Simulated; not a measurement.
The numbers below are computed, except where a source is named.
Hs2+, configuration [Rn] 5f14 6d5 7s1.

Code: a radial shooting solver on a logarithmic mesh with Libxc functionals. Model: scalar-relativistic Kohn-Sham, SCAN, spin-polarised, spherical densities, finite nucleus; open shells are filled with parallel spins first (spin-orbit coupling, left out, can overturn this in heavy ions); meta-GGA in the generalised Kohn-Sham scheme; Fermi nuclear charge, rms radius 5.97 fm (estimated from 0.836 A^(1/3) + 0.57 fm).

Energy parts (Ry):
part                        energy
total                  -85061.2219
kinetic                109256.6636
electron-nucleus      -223568.7666
Hartree                 30525.0740
exchange-correlation    -1274.1930

Orbitals (lengths in bohr, moments of r in powers of bohr; r(max) is where P^2 peaks):
| orbital | occ. | eigenvalue (Ry) | r(max) |
|---|---|---|---|
| 1s up | 1 | -12811.78 | 0.005801 |
| 1s down | 1 | -12811.78 | 0.005801 |
| 2s up | 1 | -2566.185 | 0.03680 |
| 2s down | 1 | -2566.177 | 0.03680 |
| 2p up | 3 | -1977.117 | 0.03346 |
| 2p down | 3 | -1977.108 | 0.03346 |
| 3s up | 1 | -682.6991 | 0.1059 |
| 3s down | 1 | -682.6959 | 0.1059 |
| 3p up | 3 | -524.2399 | 0.1132 |
| 3p down | 3 | -524.2358 | 0.1132 |
| 3d up | 5 | -420.0683 | 0.09364 |
| 3d down | 5 | -420.0605 | 0.09365 |
| 4s up | 1 | -192.2540 | 0.2348 |
| 4s down | 1 | -192.2414 | 0.2348 |
| 4p up | 3 | -140.8067 | 0.2594 |
| 4p down | 3 | -140.7974 | 0.2594 |
| 4d up | 5 | -100.9442 | 0.2621 |
| 4d down | 5 | -100.9323 | 0.2621 |
| 4f up | 7 | -62.89572 | 0.2222 |
| 4f down | 7 | -62.88303 | 0.2222 |
| 5s up | 1 | -48.76644 | 0.4710 |
| 5s down | 1 | -48.73382 | 0.4709 |
| 5p up | 3 | -31.93206 | 0.5351 |
| 5p down | 3 | -31.91021 | 0.5353 |
| 5d up | 5 | -17.66655 | 0.5896 |
| 5d down | 5 | -17.64595 | 0.5899 |
| 5f up | 7 | -4.61188 | 0.6683 |
| 5f down | 7 | -4.55719 | 0.6675 |
| 6s up | 1 | -9.10419 | 0.9573 |
| 6s down | 1 | -8.97369 | 0.9553 |
| 6p up | 3 | -4.96523 | 1.165 |
| 6p down | 3 | -4.75634 | 1.158 |
| 6d up | 5 | -1.81140 | 1.558 |
| 7s up | 1 | -1.84431 | 2.238 |

The highest occupied level is 6d up at -24.645 eV. For comparison, the ionisation energy in NIST's Atomic Spectra Database is 29.3 eV (semi-empirical). In exact Kohn-Sham theory the highest level is minus the ionisation energy, but local and semilocal functionals leave it too shallow, through self-interaction and a potential that decays too fast; potentials with the right tail come closer. The spin density at the nucleus is 1180 e/bohr^3 (1s 2, 2s -2, 3s 4, 4s 19, 5s 14, 6s -191, 7s 1333). The density falls to 0.001 e/bohr^3 at r = 3.95 bohr. Summed over all electrons, <r^2> = 61.22 bohr^2, which gives a Langevin (diamagnetic) susceptibility term of -48.5 x 10^-6 cm^3/mol. Spin moment in Bohr magnetons: 6. The electron density at the nucleus is 2.819e+07 e/bohr^3 (large components only).

Empty levels of this run are not shown, since the potential may be unsettled where no density lies.

The calculation behind this took 0.25 s on one thread (processor not recorded).
